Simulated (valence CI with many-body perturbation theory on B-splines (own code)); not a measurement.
# Level structure of Sg⁶⁶⁺

Calculated by relativistic CI+MBPT: four valence electrons over a frozen Dirac-Fock core [Kr], radial functions for each j: 7 s, 7 p, 8 d, 6 f, 4 g, 1 h, with the one-electron correlation potential Σ1, the two-electron term Σ2, the three-electron term Σ3, Breit, model QED; selected CI, second order for the rest, scaled by the run's own slope (own B-spline code, finite nucleus).

The last digits are not significant, and no measured levels were compared; by estimate large intervals hold to a few tenths of a per cent, small ones and those within an open d or f shell to about a per cent. Excitations out of the core, of the other parity, are not computed and may begin above about 231 eV (a cautious bound); beyond it only levels of the ground parity were kept, without lifetimes.

Levels 1 to 31 of 31, with energies above the lowest level, (4d3/2^4) J=0. "Leading %" is the weight of the configuration and term that name the level; weights of strongly mixed levels are sums over their largest components and can fall short. In the jj column 3d3/2^4 stands for four electrons in 3d with j = 3/2. Lifetimes count E1, E2, E3, M1 and M2 decay at the calculated energies, and are blank where another channel may lead or the interval is too uncertain; long ones can be off by a factor of two.

| No. | Configuration | Term | J | E (Ry) | Leading % | Leading jj | Lifetime |
| --- | --- | --- | --- | --- | --- | --- | --- |
| 1 | 4d4 | 3P | 0 | 0.000 | 62 | 4d3/2^4 (100 %) |  |
| 2 | 4d4 | 5D | 1 | 8.390 | 52 | 4d3/2^3 4d5/2 (100 %) | 56.9 ns |
| 3 | 4d4 | 1G | 4 | 8.989 | 27 | 4d3/2^3 4d5/2 (100 %) |  |
| 4 | 4d4 | 1D | 2 | 9.179 | 22 | 4d3/2^3 4d5/2 (99 %) | 23.5 μs |
| 5 | 4d4 | 3F | 3 | 9.311 | 32 | 4d3/2^3 4d5/2 (99 %) |  |
| 6 | 4d4 | 5D | 2 | 17.163 | 62 | 4d3/2^2 4d5/2^2 (99 %) |  |
| 7 | 4d4 | 5D | 0 | 17.207 | 68 | 4d3/2^2 4d5/2^2 (100 %) |  |
| 8 | 4d4 | 3H | 4 | 17.375 | 41 | 4d3/2^2 4d5/2^2 (100 %) |  |
| 9 | 4d4 | 5D | 3 | 17.450 | 46 | 4d3/2^2 4d5/2^2 (99 %) |  |
| 10 | 4d4 | 3H | 5 | 17.629 | 65 | 4d3/2^2 4d5/2^2 (100 %) |  |
| 11 | 4d4 | 1I | 6 | 17.797 | 57 | 4d3/2^2 4d5/2^2 (100 %) |  |
| 12 | 4d4 | 3D | 1 | 17.895 | 48 | 4d3/2^2 4d5/2^2 (99 %) |  |
| 13 | 4d4 | 3F | 3 | 17.984 | 45 | 4d3/2^2 4d5/2^2 (100 %) |  |
| 14 | 4d4 | 3G | 4 | 18.073 | 49 | 4d3/2^2 4d5/2^2 (100 %) |  |
| 15 | 4d4 | 3F | 2 | 18.146 | 35 | 4d3/2^2 4d5/2^2 (99 %) |  |
| 16 | 4d4 | 3F | 2 | 18.740 | 56 | 4d3/2^2 4d5/2^2 (99 %) |  |
| 17 | 4d4 | 3F | 4 | 18.978 | 64 | 4d3/2^2 4d5/2^2 (100 %) |  |
| 18 | 4d4 | 1D | 2 | 19.633 | 56 | 4d3/2^2 4d5/2^2 (99 %) |  |
| 19 | 4d4 | 1S | 0 | 20.489 | 62 | 4d3/2^2 4d5/2^2 (98 %) |  |
| 20 | 4d4 | 5D | 4 | 26.186 | 45 | 4d3/2 4d5/2^3 (99 %) |  |
| 21 | 4d4 | 5D | 3 | 26.224 | 40 | 4d3/2 4d5/2^3 (99 %) |  |
| 22 | 4d4 | 3D | 1 | 26.467 | 40 | 4d3/2 4d5/2^3 (100 %) |  |
| 23 | 4d4 | 3G | 5 | 26.578 | 65 | 4d3/2 4d5/2^3 (100 %) |  |
| 24 | 4d4 | 3H | 6 | 26.612 | 57 | 4d3/2 4d5/2^3 (100 %) |  |
| 25 | 4d4 | 3F | 2 | 26.938 | 45 | 4d3/2 4d5/2^3 (99 %) |  |
| 26 | 4d4 | 3D | 3 | 27.032 | 37 | 4d3/2 4d5/2^3 (100 %) |  |
| 27 | 4d4 | 1S | 0 | 27.356 | 60 | 4d3/2 4d5/2^3 (98 %) |  |
| 28 | 4d4 | 3P | 1 | 27.719 | 84 | 4d3/2 4d5/2^3 (100 %) |  |
| 29 | 4d4 | 3F | 3 | 27.743 | 61 | 4d3/2 4d5/2^3 (100 %) |  |
| 30 | 4d4 | 1G | 4 | 27.760 | 58 | 4d3/2 4d5/2^3 (99 %) |  |
| 31 | 4d4 | 1D | 2 | 27.887 | 48 | 4d3/2 4d5/2^3 (99 %) |  |

The ionisation energy to 4d3 2D_3/2 of the next ion comes out as 4753.7 eV (NIST: 4750 ± 40 eV (theoretical)). All 31 levels together are meant to be complete up to 17.003 Ry.

The run behind this took 44 s of wall time on one thread of Intel Xeon at 2.3 GHz. The host was shared with other jobs, which can slow a run.
